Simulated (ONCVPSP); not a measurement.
Pa, ONCV: configuration errors across variants

- Element: Pa
- Generator: ONCVPSP 4.0.1
- Type: optimised norm-conserving Vanderbilt (ONCV)
- Functional: LDA (Perdew-Zunger)
- Relativity: scalar-relativistic
- Frozen core: [Xe] 4f14 5d10 6s2
- Valence charge: 11
- Reference configuration: 5f2 6p6 6d1 7s1.75 7p0.25
- Partial waves: 7s: rc 3.20 bohr, ncon 5, nbas 8, qcut 1.6 1/bohr, 1 projector; 6p+7p: rc 2.50 bohr, ncon 4, nbas 9, qcut 6 1/bohr, 2 projectors; 6d: rc 4.00 bohr, ncon 3, nbas 7, qcut 3.1 1/bohr, 2 projectors, debl 0.9 Ha; 5f: rc 1.30 bohr, ncon 4, nbas 8, qcut 7.9 1/bohr, 2 projectors, debl 3.7 Ha
- Local potential: polynomial inside 1.15 bohr (lpopt 3, dvloc0 0 Ha)
- Core correction: none

All-electron excitation energies from the reference (eV): (1) 5f2 6p6 6d1 7s2 7p0 -0.776; (2) 5f2 6p6 6d1 7s1 7p0 6.030; (3) 5f2 6p6 6d1 7s0 7p0 18.147.

2 further variants failed, have other tests or too few solved ones, and are left out.

A true bound ghost makes a file unfit for plane-wave use even where its test errors are small: the radial tests pick states by their node count and pass the ghost by.

Errors AE − PS in meV (a dash: test not solved or not reliable):

```tsv
change	(1)	(2)	(3)	bound ghosts	GHOST(+) flags above zero
base	+0.2	-3.6	-20	s, d	p
f: rc 1.16	+0.2	-3.5	-19	s, d	p
f: rc 1.4	+0.3	-3.6	-20	s, d	p
f: rc 1.48	+0.3	-3.6	-19	s, d	p
f: rc 1.62	+0.3	-3.6	-19	s, d	p
f: rc 1.78	+0.3	-3.5	-19	s, d	p
f: rc 1.92	+0.3	-3.5	-19	s, d	p
```

Problem. Give the same row for: f: rc 1.28.

Solution. +0.3, -3.6, -20; bound ghosts: s, d; GHOST(+) flags above zero: p.

Timing: 8 timed runs behind this needed 6.1 to 8.8 s of wall time each (median 6.4 s), on one thread (processor not recorded).
